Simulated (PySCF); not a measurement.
Several structures and their simulated spectra, in scrambled order.

A. `CC(C)=CC(F)(F)C(F)(F)F`
B. SMILES O=C(F)c1ccc(Cl)cc1
C. `C=CN([SiH3])[Si@H](N)C#N`

Spectrum 1. $^{13}$C{$^{1}$H} NMR (computed): δ 165.1 (C), 155.0 (C), 140.4 (CH), 135.5 (CH), 127.7 (C).

Spectrum 2. $^{13}$C{$^{1}$H} NMR (computed): δ 146.7 (CH), 123.9 (C), 95.1 (CH2).

Spectrum 3. $^{13}$C{$^{1}$H} NMR (computed): δ 159.5 (C), 129.9 (C), 121.7 (C), 121.0 (CH), 30.9 (CH3), 20.8 (CH3).

Level of theory: structure optimised with GFN2-xTB, shielding tensors at PBE0/pcSseg-1 (GIAO), in PySCF 2.14.0 with density-fitted response routines (equivalent nuclei averaged, one computed conformer, in vacuum, non-relativistic).

Referencing at the same level of theory: $^{13}$C vs TMS. Splittings of carbon signals by F and P are missing where no couplings were computed. Shifts are as computed. Against solution values, carbons near 30 ppm lie about +3 ppm off and those near 130 ppm about +5 ppm; carbons on Cl a further +6 ppm. Of 1211 compounds with measured shifts, 218 miss one by over three times the rms of a fit or turn the order of signals round; such compounds aren't used in these exercises. Carbons bonded to Cl come out too deshielded.

Match each spectrum to its structure.

## Answers

1–B, 2–C, 3–A.

- Spectrum 1 (B): 5 $^{13}$C signals; δC 135.5 is an aromatic CH; δC 165.1 is a carbonyl carbon.
- Spectrum 2 (C): 3 $^{13}$C signals; δC 146.7 is an alkene carbon bearing nitrogen; δC 123.9 is a nitrile carbon.
- Spectrum 3 (A): 6 $^{13}$C signals; δC 159.5 is a fully substituted alkene carbon; δC 129.9 is a CF3 carbon.

Timing: 3 timed runs behind this (PBE0/pcSseg-1 NMR shielding; inputs of 14 to 18 atoms) took 36 s to 1.8 min of wall time each, on one thread of Intel Xeon at 2.5 GHz (where recorded). Some hosts were shared with other jobs.
